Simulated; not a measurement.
Results of a calculation; reference values are marked as such.
Np V, configuration [Rn] 5f3.

Level of theory: Dirac Kohn-Sham, exchange-only PBE, spin-unpolarised, spherical densities, finite nucleus; open shells fill j = l - 1/2 first; Fermi nuclear charge, rms radius 5.7436 fm (a radial shooting solver on a logarithmic mesh with Libxc functionals).

Energy parts (hartree):
| part | energy |
|---|---|
| total | -28851.7982 |
| kinetic | 35494.6667 |
| electron-nucleus | -74481.1152 |
| Hartree | 10615.7991 |
| exchange | -481.1488 |

Orbitals (lengths in bohr, moments of r in powers of bohr; <r^-3> diverges for s and p1/2):
orbital,occ.,eigenvalue (hartree),<r^2>,<r^-3>,<r^4>,small-component weight
1s1/2,2,-4364.865,0.0002542,-,1.853e-07,1.30e-01
2s1/2,2,-819.7681,0.003737,-,0.00002500,3.08e-02
2p1/2,2,-791.6950,0.002565,-,0.00001422,3.10e-02
2p3/2,4,-643.2756,0.003729,36750,0.00002734,2.61e-02
3s1/2,2,-208.7349,0.02417,-,0.0008885,1.06e-02
3p1/2,2,-195.7658,0.02167,-,0.0007507,1.06e-02
3p3/2,4,-161.4738,0.02778,9158,0.001208,9.13e-03
3d3/2,4,-140.6854,0.02081,1632,0.0007626,9.02e-03
3d5/2,6,-133.7665,0.02244,1248,0.0008735,8.66e-03
4s1/2,2,-54.57307,0.1119,-,0.01794,3.86e-03
4p1/2,2,-48.67201,0.1113,-,0.01819,3.77e-03
4p3/2,4,-39.68157,0.1386,2430,0.02801,3.21e-03
4d3/2,4,-30.21985,0.1377,407.0,0.02922,3.00e-03
4d5/2,6,-28.57114,0.1463,302.8,0.03291,2.86e-03
4f5/2,6,-16.13075,0.1391,75.22,0.03447,2.52e-03
4f7/2,8,-15.69699,0.1434,70.30,0.03651,2.47e-03
5s1/2,2,-13.27357,0.4775,-,0.3193,1.26e-03
5p1/2,2,-10.95583,0.5170,-,0.3811,1.16e-03
5p3/2,4,-8.79454,0.6434,582.3,0.5906,9.69e-04
5d3/2,4,-5.37910,0.8086,81.24,0.9829,7.76e-04
5d5/2,6,-5.05583,0.8619,59.61,1.118,7.34e-04
5f5/2,3,-1.47964,1.931,7.320,7.018,3.63e-04
5f7/2,0,-1.43949,2.015,6.710,7.658,3.49e-04
6s1/2,2,-3.12147,2.232,-,7.039,3.20e-04
6p1/2,2,-2.42350,2.721,-,10.68,2.63e-04
6p3/2,4,-2.03566,3.465,102.1,17.29,2.08e-04
6d3/2,0,-1.20319,5.994,9.702,53.50,1.20e-04
6d5/2,0,-1.16485,6.374,7.101,60.21,1.13e-04
7s1/2,0,-1.11921,10.20,-,141.6,7.95e-05

The highest occupied level is 5f5/2 at -40.263 eV. For comparison, the ionisation energy in NIST's Atomic Spectra Database is 48 eV (theoretical). In exact Kohn-Sham theory the highest level is minus the ionisation energy, but local and semilocal functionals leave it too shallow, through self-interaction and a potential that decays too fast; potentials with the right tail come closer. The electron density at the nucleus is 6.755e+06 e/bohr^3. The density falls to 0.001 e/bohr^3 at r = 3.43 bohr. Summed over all electrons, <r^2> = 47.39 bohr^2, which gives a Langevin (diamagnetic) susceptibility term of -37.5 x 10^-6 cm^3/mol.

Beside tabulated values, note that spin-unpolarised runs miss the spin-polarisation part of the exchange energy of open shells.

Timing: the calculation behind this took 0.19 s of wall time on one thread (processor not recorded).
